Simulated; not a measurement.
Values are calculated unless marked as measured or tabulated.
Md90+, configuration [Ne] 3s1.

Level of theory: non-relativistic Kohn-Sham, PBE, spin-polarised, spherical densities, point nucleus; open shells are filled with parallel spins first (spin-orbit coupling, left out, can overturn this in heavy ions); relativity is left out, which matters for an element this heavy (a radial shooting solver on a logarithmic mesh with Libxc functionals).

Energy parts (hartree):
| part | energy |
|---|---|
| total | -20012.7458 |
| kinetic | 20012.2804 |
| electron-nucleus | -40962.6202 |
| Hartree | 1113.1473 |
| exchange-correlation | -175.5533 |

Orbitals (lengths in bohr, moments of r in powers of bohr):
orbital	occ.	eigenvalue (hartree)	<r^4>	<r^2>
1s up	1	-4825.777	2.240e-07	0.0002985
1s down	1	-4825.587	2.240e-07	0.0002985
2s up	1	-1116.404	0.00003221	0.004420
2s down	1	-1116.147	0.00003217	0.004418
2p up	3	-1098.027	0.00001968	0.003226
2p down	3	-1097.812	0.00001966	0.003225
3s up	1	-479.8143	0.0007491	0.02283
3s down	0	-478.5760	0.0007470	0.02279

The highest occupied level is 3s up at -13056.4 eV. Spin moment in Bohr magnetons: 1. The electron density at the nucleus is 7.357e+05 e/bohr^3. The spin density at the nucleus is 10617 e/bohr^3 (1s 19, 2s -6, 3s 10605). The density falls to 0.001 e/bohr^3 at r = 0.39 bohr. For comparison, the ionisation energy in NIST's Atomic Spectra Database is 15400 eV (theoretical). In exact Kohn-Sham theory the highest level is minus the ionisation energy, but local and semilocal functionals leave it too shallow, through self-interaction and a potential that decays too fast; potentials with the right tail come closer.

Time and hardware: the run behind this took 0.07 s of wall time on one thread (processor not recorded).
